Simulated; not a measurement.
A geometry optimisation was started from the structure below. [WF4(OH)]+ (intended: SMILES [OH][W+]([F])([F])([F])[F]), positions of W1 and F2 exchanged.

```xyz
7

W      1.4002    -1.1978    -0.3239
F     -0.1559    -0.3208    -0.0076
F     -0.7324    -0.1411     1.7048
F     -1.2316     0.1342    -1.3976
F     -0.9744    -1.9177    -0.0180
O      0.6362     1.2825     0.0090
H      1.0580     2.1606     0.0332
```
Charge +1, spin multiplicity 1.

### Question
Does this structure survive relaxation with PBE/def2-TZVP with def2 ECPs, restricted, and what comes out?

### Answer
After 21 energy evaluations the energy has fallen by 568.4 kcal/mol and the intended bonds are there. Against the start: Newly counted as bonds: W1–F3 (3.13 → 1.83 Å), W1–F4 (3.14 → 1.83 Å). The end point (Cs): probably a shallow saddle point (58i cm⁻¹; another run reaches a lower structure with the same bonds). The lowest imaginary mode moves mainly H7. The symmetry of the start probably held the run here.
Pushed off the saddle, the structure relaxes by a further 0.02 kcal/mol and now the bonds are those of the previous point (now against before: another conformation or arrangement). The end point (Cs): minimum.

Final geometry:
```xyz
7

W     -0.2417    -0.2571     0.0372
F     -1.9087     0.3960     0.3668
F     -0.1643    -0.6710     1.8209
F     -0.7287    -0.2646    -1.7321
F      0.4471    -1.9137    -0.2714
O      1.0021     1.0200     0.0032
H      1.5615     1.7100    -0.4157
```

Another start of this set ends 1.17 kcal/mol lower at this level (same bonds; that end against this one: sorted bond angles differing by up to 67°; C3v). Spin–orbit coupling is left out, which matters for heavy atoms. Bonds are judged by distance (1.2 times the sum of covalent radii, 1.32 for bridging hydrogen, 1.5 where pieces are held stiffly; atoms across a flat four-ring of two O, N, S or halogen bridges, and doubly bridged s-block atoms, are not joined).
